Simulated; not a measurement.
Values are calculated unless marked as measured or tabulated.
Species: P3+. Configuration: [He] 2s1.5 2p6 3s2 4f0.5 (fractional occupations, a model configuration).

Level of theory: non-relativistic Kohn-Sham, r2SCAN, spin-polarised, spherical densities, point nucleus; open shells are filled with parallel spins first; meta-GGA in the generalised Kohn-Sham scheme (a radial shooting solver on a logarithmic mesh with Libxc functionals).

Energy parts (Ry):
total: -670.18394
kinetic: 669.39881
electron-nucleus: -1553.16336
Hartree: 256.28387
exchange-correlation: -42.70326

Orbitals (lengths in bohr, moments of r in powers of bohr):
orbital,occ.,eigenvalue (Ry),<1/r>
1s up,1,-158.1219,14.57
1s down,1,-158.0478,14.56
2s up,1,-17.07268,2.861
2s down,0.5,-16.89805,2.857
2p up,3,-13.40014,2.754
2p down,3,-13.24841,2.753
3s up,1,-3.77780,0.8552
3s down,1,-3.76634,0.8539
4f up,0.5,-0.77681,0.2375

The highest occupied level is 4f up at -10.569 eV. The electron density at the nucleus is 2162 e/bohr^3. Spin moment in Bohr magnetons: 1. Summed over all electrons, <r^2> = 20.69 bohr^2, which gives a Langevin (diamagnetic) susceptibility term of -16.4 x 10^-6 cm^3/mol.

The run behind this took 0.1 s of wall time on one thread (processor not recorded).
